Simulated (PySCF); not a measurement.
## Complete the spectrum of TiF4(dme)

Species: TiF4(dme), C₄H₁₀F₄O₂Ti (singlet state).
SMILES: `C[O]1CC[O](C)->[Ti]<-1([F])([F])([F])[F]`

Computed with TDDFT CAM-B3LYP/def2-SVPD, vertical, gas phase, core orbitals frozen in the response (PySCF 2.14.0, density-fitted response routines). Geometry: PBE0-D3(BJ)/def2-SVP; no solvent, vibrations or thermal averaging.

Lowest singlets, with some entries withheld (?).

```json
{"state": "S1", "E (eV)": "5.69", "f": "0.014", "main configurations (H = HOMO, L = LUMO)": "H→L (96%)"}
{"state": "S2", "E (eV)": "5.96", "f": "0.0037", "main configurations (H = HOMO, L = LUMO)": "H→L+1 (96%)"}
{"state": "S3", "E (eV)": "6.17", "f": "0.0014", "main configurations (H = HOMO, L = LUMO)": "H→L+2 (97%)"}
{"state": "S4", "E (eV)": "6.43", "f": "0.014", "main configurations (H = HOMO, L = LUMO)": "H-1→L (94%)"}
{"state": "S5", "E (eV)": "6.73", "f": "0.0021", "main configurations (H = HOMO, L = LUMO)": "H-1→L+1 (93%)"}
{"state": "S6", "E (eV)": "6.80", "f": "0.0003", "main configurations (H = HOMO, L = LUMO)": "H-4→L (59%), H-3→L (32%)"}
{"state": "S7", "E (eV)": "6.90", "f": "0.0026", "main configurations (H = HOMO, L = LUMO)": "H-2→L (54%), H-5→L (21%), H-7→L (16%)"}
{"state": "S8", "E (eV)": "6.94", "f": "0.0001", "main configurations (H = HOMO, L = LUMO)": "H-5→L (69%), H-2→L (18%)"}
{"state": "S9", "E (eV)": "6.95", "f": "0.0010", "main configurations (H = HOMO, L = LUMO)": "H-1→L+2 (90%)"}
{"state": "S10", "E (eV)": "7.05", "f": "0.0002", "main configurations (H = HOMO, L = LUMO)": "H-3→L (46%), H-4→L (34%)"}
{"state": "S11", "E (eV)": "?", "f": "?", "main configurations (H = HOMO, L = LUMO)": "?"}
{"state": "S12", "E (eV)": "7.14", "f": "0.0000", "main configurations (H = HOMO, L = LUMO)": "H-3→L+1 (63%), H-9→L+1 (14%)"}
{"state": "S13", "E (eV)": "?", "f": "?", "main configurations (H = HOMO, L = LUMO)": "?"}
{"state": "S14", "E (eV)": "7.26", "f": "0.0002", "main configurations (H = HOMO, L = LUMO)": "H-2→L+2 (50%), H-7→L+2 (33%)"}
{"state": "S15", "E (eV)": "7.27", "f": "0.0060", "main configurations (H = HOMO, L = LUMO)": "H-4→L+2 (41%), H-2→L+1 (18%), H-7→L (12%)"}
```

Task: What stands in place of each question mark?

Result: 
- S11: E = 7.10 eV; f = 0.0002; H-5→L+1 (75%)
- S13: E = 7.19 eV; f = 0.0013; H-3→L+2 (31%), H-2→L+1 (28%), H-7→L+1 (14%)

Task: Where do the lowest triplets lie (Tamm–Dancoff)?

Result: T1 5.56 eV, H→L (97%); T2 5.91 eV, H→L+1 (95%); T3 6.09 eV, H→L+2 (93%); T4 6.33 eV, H-1→L (93%). E(S1) − E(T1) = +0.13 eV.

Task: How far apart are S11 and S13, in eV and cm⁻¹?

Result: 7.185 − 7.098 = 0.087 eV, or about 710 cm⁻¹.

Task: What is the mean static polarisability from the same response equations?

Result: 90.7 au (13.43 Å³), with principal values 79.8, 92.3 and 99.9 au.

Timing: the TDDFT CAM-B3LYP/def2-SVPD run behind this (21 atoms in its input) took 2.2 min (wall time) on 2 threads of Intel Xeon Platinum 8559C, with a peak memory of 2.6 GiB. The host was shared with other jobs, which can slow a run.
